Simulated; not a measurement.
`[SiH3]C[AsH][SiH3]` → `C[SiH2][SiH2][AsH2]`  (isomerisation)

Calculated with an electronic-structure code (gas phase, PBE0-D4/def2-TZVP geometries, no zero-point term in ΔE). CBS: MP2 limit from def2 TZ/QZ plus the TZ coupled-cluster correction, frozen cores. DFT in def2-TZVPP. B3LYP here is the variant with VWN-RPA as its local correlation; programs differ in this. For As outer-core shells are correlated without core-valence functions, which leaves a few kJ/mol of doubt a bond. Scalar relativity is left out up to krypton. Each species was taken in one conformer, which may not be the lowest.

| level | ΔE (kJ/mol) | difference from CCSD(T)/CBS |
| --- | --- | --- |
| PBE-D4 | -50.6 | -14.0 |
| r2SCAN-D4 | -46.5 | -9.9 |
| PBE0-D4 | -49.1 | -12.5 |
| B3LYP-D4 | -40.3 | -3.7 |
| ωB97X-V | -39.9 | -3.3 |
| ωB97M-V | -36.0 | 0.6 |
| B2PLYP | -36.2 | 0.4 |
| PBE | -51.3 | -14.7 |
| r2SCAN | -46.5 | -9.9 |
| PBE0 | -49.5 | -12.9 |
| B3LYP | -41.5 | -4.9 |
| HF/def2-TZVPP | -31.8 | 4.8 |
| MP2/def2-TZVPP | -27.7 | 8.9 |
| SCS-MP2/def2-TZVPP | -25.8 | 10.8 |
| CCSD/def2-TZVPP | -34.3 | 2.3 |
| CCSD(T)/def2-TZVPP | -34.2 | 2.4 |
| HF/def2-QZVPP | -31.3 | 5.3 |
| MP2/def2-QZVPP | -28.9 | 7.7 |
| SCS-MP2/def2-QZVPP | -27.1 | 9.5 |
| HF/CBS(def2) | -31.2 | 5.4 |
| MP2/CBS(def2) | -30.1 | 6.5 |
| CCSD/CBS(def2) | -36.7 | -0.1 |
| CCSD(T)/CBS | -36.6 | 0 |

Largest T1 diagnostic among the species: 0.012.

CCSD(T)/CBS has its own doubt, a few kJ/mol and more with outer-core shells, so smaller differences from it don't rank the levels.

Wall times of runs on species here (13 atoms): PBE-D4/def2-TZVPP single point (2 runs), 3.1 to 3.9 s each; B3LYP-D4/def2-TZVPP single point (2 runs), 7 to 9 s each; wB97M-V/def2-TZVPP single point (2 runs), 16 to 20 s each; CCSD(T)/def2-TZVPP single point (2 runs), 5 to 6.6 min each. They ran on 4 threads of Arm Neoverse V1 or Arm Neoverse V2. The hosts were shared, so the times are rough. The program was a development build.
